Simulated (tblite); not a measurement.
Compound: C₄H₃O₄S (charge -1).
SMILES with atom numbers: `[O:1]=[S:2](=[O:3])([O-:4])[c:5]1[cH:6][cH:7][cH:8][o:9]1` (hydrogens: H10 on C6; H11 on C7; H12 on C8)
Bond orders are those of one Lewis drawing.

Computed with GFN2-xTB (tblite), gas phase: Langevin dynamics at 300 K from the optimised GFN2-xTB geometry, time step 0.5 fs, friction 0.01 fs⁻¹, 2000 steps.

Start geometry:
```
atom  x, y, z in Å
O1      2.346   -1.535    0.112
S2      2.134   -0.093    0.124
O3      2.470    0.559    1.383
O4      2.609    0.598   -1.067
C5      0.318    0.047    0.021
C6     -0.632   -0.924   -0.077
C7     -1.882   -0.256   -0.127
C8     -1.589    1.072   -0.056
O9     -0.259    1.258    0.033
H10    -0.445   -1.977   -0.110
H11    -2.857   -0.697   -0.202
H12    -2.212    1.947   -0.062
```

The statistics below take the 31 frames saved every 25 fs from 250 to 1000 fs; their kinetic temperature (all 3N coordinates) averages 256 K.

Q: Give the mean, spread and extremes of the bond lengths.

A: 
```
  bond  start (Å)  mean (Å)  standard deviation (Å)  shortest (Å)  longest (Å)
 O1=S2      1.458     1.459                   0.020         1.424        1.529
 S2=O3      1.457     1.457                   0.021         1.406        1.504
 S2–O4      1.457     1.457                   0.022         1.424        1.509
 S2–C5      1.824     1.831                   0.058         1.730        1.945
 C5–C6      1.362     1.366                   0.023         1.321        1.427
 C6–C7      1.418     1.427                   0.025         1.373        1.471
 C7–C8      1.361     1.367                   0.019         1.319        1.396
 C8–O9      1.346     1.346                   0.021         1.301        1.385
 C5–O9      1.341     1.349                   0.023         1.298        1.396
C6–H10      1.070     1.075                   0.030         1.008        1.127
C7–H11      1.073     1.075                   0.026         1.029        1.124
C8–H12      1.074     1.077                   0.026         1.025        1.126
```

Q: Give the same statistics for bond angles, one of each kind among heavy atoms.

A: 
| angle | start (°) | mean (°) | standard deviation (°) | smallest (°) | largest (°) |
| --- | --- | --- | --- | --- | --- |
| O1–S2–O3 | 114.6 | 114.2 | 2.8 | 107.4 | 119.2 |
| O1–S2–O4 | 114.5 | 114.5 | 3.3 | 109.0 | 121.2 |
| O1–S2–C5 | 102.8 | 103.2 | 3.3 | 97.2 | 110.3 |
| S2–C5–C6 | 130.1 | 130.0 | 4.7 | 119.4 | 140.1 |
| S2–C5–O9 | 119.8 | 118.7 | 4.5 | 109.0 | 126.2 |
| C6–C5–O9 | 110.1 | 109.8 | 2.3 | 105.9 | 116.9 |
| C5–C6–C7 | 106.4 | 106.5 | 2.1 | 102.8 | 111.2 |
| C6–C7–C8 | 105.6 | 105.2 | 1.8 | 101.5 | 108.0 |
| C7–C8–O9 | 110.5 | 110.6 | 1.9 | 106.4 | 114.2 |
| C5–O9–C8 | 107.5 | 107.7 | 1.9 | 102.4 | 111.8 |

Q: How far does each atom move about its mean position (frames aligned on the start, all atoms weighted alike), and what rms force does it feel?

A: 
| atom | rms displacement (Å) | rms force (eV/Å) |
| --- | --- | --- |
| O1 | 0.17 | 1.09 |
| S2 | 0.07 | 2.04 |
| O3 | 0.23 | 1.21 |
| O4 | 0.22 | 1.23 |
| C5 | 0.17 | 1.58 |
| C6 | 0.09 | 1.74 |
| C7 | 0.09 | 1.85 |
| C8 | 0.08 | 1.54 |
| O9 | 0.16 | 1.38 |
| H10 | 0.15 | 1.13 |
| H11 | 0.20 | 0.95 |
| H12 | 0.12 | 0.92 |

The displacements run from 0.07 to 0.23 Å, the largest at O3.

Q: Follow the torsion O1–S2–C5–C6 through every second one of these frames.

A: 
```json
{"t (fs)": "250", "O1–S2–C5–C6 (°)": "-23"}
{"t (fs)": "300", "O1–S2–C5–C6 (°)": "-7"}
{"t (fs)": "350", "O1–S2–C5–C6 (°)": "3"}
{"t (fs)": "400", "O1–S2–C5–C6 (°)": "5"}
{"t (fs)": "450", "O1–S2–C5–C6 (°)": "10"}
{"t (fs)": "500", "O1–S2–C5–C6 (°)": "19"}
{"t (fs)": "550", "O1–S2–C5–C6 (°)": "26"}
{"t (fs)": "600", "O1–S2–C5–C6 (°)": "27"}
{"t (fs)": "650", "O1–S2–C5–C6 (°)": "15"}
{"t (fs)": "700", "O1–S2–C5–C6 (°)": "4"}
{"t (fs)": "750", "O1–S2–C5–C6 (°)": "-11"}
{"t (fs)": "800", "O1–S2–C5–C6 (°)": "-19"}
{"t (fs)": "850", "O1–S2–C5–C6 (°)": "-6"}
{"t (fs)": "900", "O1–S2–C5–C6 (°)": "14"}
{"t (fs)": "950", "O1–S2–C5–C6 (°)": "14"}
{"t (fs)": "1000", "O1–S2–C5–C6 (°)": "18"}
```

Largest departure from the start value over all these frames: O1–S2–C5–C6 29° (start -1°).

Q: How widely does the potential energy scatter, against a harmonic estimate?

A: Mean 0.35 eV above the start, standard deviation 0.070 eV, range 0.20 to 0.48 eV. For 30 classical harmonic modes at 300 K the canonical values are 30kT/2 = 0.39 eV and kT·√(30/2) = 0.100 eV.

The run is classical and short, so these are rough statistics of one trajectory.

The cost below is that of the whole dynamics run. The run took 20 s wall on Intel Xeon Platinum 8259CL at 2.50 GHz, one thread, no GPU, shared host with 96 logical CPUs at a one-minute load of 31, and the process peaked at 0.18 GiB of memory.
